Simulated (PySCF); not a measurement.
Ga(F)2(OH)(OH2) (F2GaH3O2), SMILES O.[OH][Ga]([F])[F] (of its parts, which are bonded in the computed structure), neutral, multiplicity 1. Atoms are numbered in the order given.

```xyz
8

Ga     0.1689    -0.0648    -0.1258
F      0.9719     1.4431     0.2956
F      0.9911    -1.5388     0.3324
O     -1.0112    -0.0706    -1.4680
H     -0.9314    -0.8127    -2.0744
O     -1.3297     0.3277     1.2294
H     -2.1031     0.4157     0.6486
H     -1.1402     1.2108     1.5821
```

Geometry optimised at PBE0-D3(BJ)/def2-SVP. The structure was generated by enumeration; whether it is a known compound was not checked. One conformer was computed; it need not be the lowest.

These are C-PCM-B3LYP/def2-SVP run with PySCF values and carry that method's errors.

The values are the electrostatic part of the solvation free energy, E(continuum) − E(gas) at the gas-phase geometry, in a cavity of scaled van der Waals radii (PySCF's table); cavitation and dispersion terms are not included. A continuum can't describe solvent molecules that bind to the metal. In vacuum the orbital gap is 7.61 eV. The dipole moment in vacuum is 3.90 D.

Computed values in water (ε = 78.36), N,N-dimethylformamide (ε = 37.22), ethanol (ε = 24.85):
```
solvent                    ε  ΔG(elec) (kcal/mol)  dipole (D)  gap (eV)
---------------------  -----  -------------------  ----------  --------
water                  78.36                -15.4        4.46      7.71
N,N-dimethylformamide  37.22                -15.2        4.45      7.71
ethanol                24.85                -14.9        4.44      7.71
```
